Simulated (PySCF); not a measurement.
## Adding and removing an electron: CaAt

PBE0; Ca def2-SVP, At def2-SVP with ECP60; scalar-relativistic core potentials (PySCF 2.14). Neutral (UKS): doublet (σ ↑), Re = 2.916 Å, ωe = 215 cm⁻¹, De = 2.93 eV, HOMO -4.50 eV, LUMO -2.36 eV.

CaAt⁺ (UKS): singlet (closed shell), Re = 2.778 Å, ωe = 268 cm⁻¹. The energies at the minima are -939.86913 hartree for CaAt and -939.65130 for CaAt⁺.

(1) Work out the adiabatic ionisation energy, without and with harmonic zero-point energies (1 hartree = 27.2114 eV, 1 eV = 8065.5 cm⁻¹), and the change of the bond length.

These are scalar-relativistic numbers at best; spin–orbit coupling would shift them, the dissociation energy most. States were picked by a PBE0 search and need not be the measured ground states.

Answers

(1) At PBE0: 0.21783 hartree = 5.927 eV between the minima; the zero-point term (268.0 − 215.0)/2 cm⁻¹ = +0.003 eV makes it 5.931 eV. Re changes by -13.8 pm against the neutral. The electron leaves a σ orbital; in so polar a molecule the change of length follows mostly from the change of the ionic charges.
